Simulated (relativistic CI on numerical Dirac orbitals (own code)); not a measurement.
One change at a time: Fm III

Base calculation: Dirac-Coulomb-Breit CI, KLI orbitals optimised for each configuration, model QED (radiative potential, 1s self-energy scaled to tabulated hydrogen-like ionisation energies), valence Slater integrals scaled by 0.85, P86 correlation energy added to each configuration.

CI space (outside the closed core [Xe] 4f14 5d10 6s2): 5f12.6p6, 5f11.6p6.7s, 5f11.6p6.6d, 5f11.6p6.7p, 5f10.6p6.7s2, 5f11.6p6.8s, 5f11.6p6.6f, 5f11.6p6.7d, 5f11.6p6.8p, 5f11.6p6.8d, 5f14.6p4, 5f13.6p5, 5f12.6p5.7s. Levels of other configurations are missing.

The lowest level and the first level of each name with at least 55 % of one term (blank where a level has no safe partner in the second run):

```tsv
Level	Base (cm⁻¹)	Shift (cm⁻¹)
5f12.6p6 3H_6	0.0	0.0
5f12.6p6 3F_4	3090.4	-64.1
5f12.6p6 3H_5	12972.7	+491.5
5f11.6p6.7s 5I°_8	16724.6	-1076.4
5f12.6p6 3F_3	17265.1	+453.9
5f11.6p6.7s 3I°_7	18260.2	-1077.2
5f11.6p6.6d 5G°_6	22556.1	-1077.1
5f11.6p6.6d 5H°_7	24102.6	-1023.6
5f11.6p6.6d 5L°_10	27653.2	-871.9
5f12.6p6 3P_0	28469.8	+32.8
5f12.6p6 3H_4	28784.6	+1009.4
5f11.6p6.6d 5K°_9	29658.4	-866.5
5f11.6p6.7s 5I°_7	29867.2	-589.9
5f12.6p6 1I_6	31154.4	+520.2
```

For a near-neutral ion this model can misplace configurations by up to about 10,000 cm⁻¹ (more where the count of f electrons changes) and terms by 10 to 25 % of their spread. Rates follow the energies as ν³ (E1, M1) or ν⁵ (E2), so they and the lifetimes can be off by large factors. The fine structure of a lone outer electron comes out too small, for d and f at times inverted, and misplaced configurations move strength between like terms.

(1) One thing was changed in a second run, which moved the levels as shown. Which?
A. valence Slater integrals scaled by 0.75
B. self-excluded LDA correlation estimate
C. Breit term removed
D. QED terms removed
E. configuration mixing switched off

Results:

(1) C. Breit term removed. The Breit term mainly narrows fine-structure intervals, so removing it widens them.

LS names give the leading component of a level, which can be under half, so a name can repeat, a term be missing and a line seem to break the LS rules.

Run times: of two timed runs behind this, the shorter took 2.7 s of wall time and the longer 3.2 s, on one thread (processor not recorded).
